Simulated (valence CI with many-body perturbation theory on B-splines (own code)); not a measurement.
Level structure of Fl⁹⁸⁺

Calculated by configuration interaction combined with many-body perturbation theory (CI+MBPT): six valence electrons over a frozen Dirac-Fock core [Ne], radial functions for each j: 9 s, 9 p, 8 d, 6 f, 3 g, 1 h, with the one-electron correlation potential Σ1, the two-electron term Σ2, the three-electron term Σ3, Breit, model QED; selected CI, second order for the rest, scaled by the run's own slope (own B-spline code, finite nucleus).

No measured spectrum was set against this ion. As an estimate, large intervals hold to a few tenths of a per cent, small ones and those within an open d or f shell to about a per cent. Among the levels kept, up to 1800 cm⁻¹ of a level comes from second order outside the variational space, and about a tenth of that is noise between levels of different J, which matters for small intervals. The start configuration was taken from a lighter ion of the sequence.

Levels 1 to 45 of 49, with energies above the lowest level, (3s^2 3p1/2^2 3p3/2^2) J=2. "Leading %" is the weight of the configuration and term that name the level; weights of strongly mixed levels are sums over their largest components and can fall short, and the name can then belong to a minority configuration. In the jj column 3d3/2^4 stands for four electrons in 3d with j = 3/2. Lifetimes count E1, E2, E3, M1 and M2 decay at the calculated energies, and are blank where another channel may lead or the interval is too uncertain; long ones can be off by a factor of two.

```tsv
No.	Configuration	Term	J	E (Ry)	Leading %	Lifetime	Second component	Leading jj
1	3s2.3p4	3P	2	0.00	67		33 % 3s2.3p4 1D	3s^2 3p1/2^2 3p3/2^2 (100 %)
2	3s2.3p4	1S	0	2.59	66	29.4 ms	34 % 3s2.3p4 3P	3s^2 3p1/2^2 3p3/2^2 (100 %)
3	3s2.3p3.3d	3D°	2	30.59	33	35.6 ps	19 % 3s2.3p3.3d 3F°	3s^2 3p1/2^2 3p3/2 3d3/2 (100 %)
4	3s2.3p3.3d	3F°	3	31.68	27	81.8 ps	22 % 3s2.3p3.3d 3G°	3s^2 3p1/2^2 3p3/2 3d3/2 (100 %)
5	3s2.3p3.3d	3D°	1	31.79	37	16.0 ps	27 % 3s2.3p3.3d 3P°	3s^2 3p1/2^2 3p3/2 3d3/2 (100 %)
6	3s2.3p3.3d	3P°	0	31.88	66	42.4 ms	23 % 3s2.3p3.3d 5D°	3s^2 3p1/2^2 3p3/2 3d3/2 (100 %)
7	3s2.3p2.3d2	3F	2	62.53	41	12.3 ps	20 % 3s2.3p2.3d2 5G	3s^2 3p1/2^2 3d3/2^2 (100 %)
8	3s2.3p2.3d2	3P	0	65.98	60	8.86 ps	24 % 3s2.3p2.3d2 5D	3s^2 3p1/2^2 3d3/2^2 (100 %)
9	3s2.3p3.3d	3F°	4	73.81	52	948 ps	23 % 3s2.3p3.3d 5D°	3s^2 3p1/2^2 3p3/2 3d5/2 (100 %)
10	3s2.3p3.3d	3D°	2	75.10	34	390 fs	22 % 3s2.3p3.3d 1D°	3s^2 3p1/2^2 3p3/2 3d5/2 (100 %)
11	3s2.3p3.3d	3D°	3	77.20	48	149 fs	14 % 3s2.3p3.3d 3F°	3s^2 3p1/2^2 3p3/2 3d5/2 (100 %)
12	3s2.3p3.3d	3D°	1	78.80	30	230 fs	29 % 3s2.3p3.3d 1P°	3s^2 3p1/2^2 3p3/2 3d5/2 (100 %)
13	3s2.3p2.3d2	3F	3	106.58	34	258 fs	19 % 3s2.3p2.3d2 5G	3s^2 3p1/2^2 3d3/2 3d5/2 (100 %)
14	3s2.3p2.3d2	3P	2	107.95	23	244 fs	19 % 3s2.3p2.3d2 3F	3s^2 3p1/2^2 3d3/2 3d5/2 (100 %)
15	3s2.3p2.3d2	1G	4	108.30	27	243 fs	22 % 3s2.3p2.3d2 3H	3s^2 3p1/2^2 3d3/2 3d5/2 (100 %)
16	3s2.3p2.3d2	3P	1	108.83	39	235 fs	29 % 3s2.3p2.3d2 5D	3s^2 3p1/2^2 3d3/2 3d5/2 (100 %)
17	3s2.3p2.3d2	3F	4	151.64	35	131 fs	13 % 3s2.3p2.3d2 5D	3s^2 3p1/2^2 3d5/2^2 (100 %)
18	3s2.3p2.3d2	3P	2	153.00	23	120 fs	16 % 3s2.3p2.3d2 1D	3s^2 3p1/2^2 3d5/2^2 (100 %)
19	3s2.3p2.3d2	3P	0	156.30	62	112 fs	20 % 3s2.3p2.3d2 1S	3s^2 3p1/2^2 3d5/2^2 (100 %)
20	3s2.3p4	3P	1	241.03	100	2.55 ps		3s^2 3p1/2 3p3/2^3 (100 %)
21	3s2.3p4	1D	2	241.97	67	2.57 ps	33 % 3s2.3p4 3P	3s^2 3p1/2 3p3/2^3 (100 %)
22	3s.3p5	3P°	2	267.33	82	18.0 fs	7 % 3s2.3p3.3d 3D°	3s 3p1/2^2 3p3/2^3 (82 %)
23	3s2.3p3.3d	5D°	1	268.94	29	35.6 fs	22 % 3s.3p5 1P°	3s^2 3p1/2 3p3/2^2 3d3/2 (67 %)
24	3s2.3p3.3d	3F°	2	270.06	41	1.24 ps	30 % 3s2.3p3.3d 5D°	3s^2 3p1/2 3p3/2^2 3d3/2 (96 %)
25	3s2.3p3.3d	5D°	0	270.29	55	3.06 ps	25 % 3s2.3p3.3d 3P°	3s^2 3p1/2 3p3/2^2 3d3/2 (100 %)
26	3s2.3p3.3d	3G°	3	270.87	38	373 fs	26 % 3s2.3p3.3d 3F°	3s^2 3p1/2 3p3/2^2 3d3/2 (100 %)
27	3s2.3p3.3d	3D°	1	270.97	28	25.3 fs	20 % 3s.3p5 1P°	3s^2 3p1/2 3p3/2^2 3d3/2 (69 %)
28	3s2.3p3.3d	3G°	4	271.46	50	10.3 ps	39 % 3s2.3p3.3d 1G°	3s^2 3p1/2 3p3/2^2 3d3/2 (100 %)
29	3s2.3p3.3d	3F°	2	273.62	70	101 fs	18 % 3s2.3p3.3d 1D°	3s^2 3p1/2 3p3/2^2 3d3/2 (98 %)
30	3s2.3p3.3d	3D°	3	275.77	32	5.13 fs	28 % 3s2.3p3.3d 1F°	3s^2 3p1/2 3p3/2^2 3d3/2 (100 %)
31	3s2.3p3.3d	3D°	2	277.17	32	3.16 fs	23 % 3s2.3p3.3d 3P°	3s^2 3p1/2 3p3/2^2 3d3/2 (87 %)
32	3s2.3p3.3d	3P°	1	278.13	28	3.79 fs	22 % 3s2.3p3.3d 3S°	3s^2 3p1/2 3p3/2^2 3d3/2 (92 %)
33	3s2.3p3.3d	3D°	1	279.93	26	1.99 fs	19 % 3s.3p5 1P°	3s^2 3p1/2 3p3/2^2 3d3/2 (71 %)
34	3s.3p4.3d	5D	2	295.97	30	44.9 fs	23 % 3s.3p4.3d 3D	3s 3p1/2^2 3p3/2^2 3d3/2 (94 %)
35	3s.3p4.3d	5P	1	296.41	36	32.9 fs	19 % 3s.3p4.3d 5D	3s 3p1/2^2 3p3/2^2 3d3/2 (94 %)
36	3s.3p4.3d	5D	3	297.22	27	28.6 fs	16 % 3s.3p4.3d 3F	3s 3p1/2^2 3p3/2^2 3d3/2 (97 %)
37	3s.3p4.3d	3F	4	297.61	38	29.5 fs	22 % 3s.3p4.3d 5F	3s 3p1/2^2 3p3/2^2 3d3/2 (94 %)
38	3s.3p4.3d	3D	1	299.44	25	18.7 fs	11 % 3s.3p4.3d 5P	3s 3p1/2^2 3p3/2^2 3d3/2 (67 %)
39	3s2.3p2.3d2	5G	2	299.88	18	43.7 fs	9 % 3s2.3p2.3d2 5F	3s^2 3p1/2 3p3/2 3d3/2^2 (65 %)
40	3s.3p4.3d	3D	1	300.85	32	43.2 fs	26 % 3s2.3p2.3d2 5F	3s 3p1/2^2 3p3/2^2 3d3/2 (50 %)
41	3s.3p4.3d	3G	3	300.86	16	15.2 fs	16 % 3s.3p4.3d 3F	3s 3p1/2^2 3p3/2^2 3d3/2 (56 %)
42	3s.3p4.3d	3P	0	300.90	56	17.1 fs	11 % 3s2.3p2.3d2 3P	3s 3p1/2^2 3p3/2^2 3d3/2 (73 %)
43	3s.3p4.3d	3D	2	301.87	28	16.4 fs	16 % 3s.3p4.3d 1D	3s 3p1/2^2 3p3/2^2 3d3/2 (83 %)
44	3s2.3p2.3d2	3H	4	303.08	36	14.0 fs	17 % 3s2.3p2.3d2 1G	3s^2 3p1/2 3p3/2 3d3/2^2 (94 %)
45	3s2.3p2.3d2	5G	3	303.12	23	5.74 fs	15 % 3s2.3p2.3d2 3F	3s^2 3p1/2 3p3/2 3d3/2^2 (74 %)
```

The ionisation energy to 3s2.3p3 2P°_3/2 of the next ion comes out as 16589 eV. All 49 levels together are meant to be complete up to 309.11 Ry.

Cost: the calculation behind this took 6.6 min of wall time on one thread of Intel Xeon at 2.3 GHz. The host was shared with other jobs, which can slow a run.
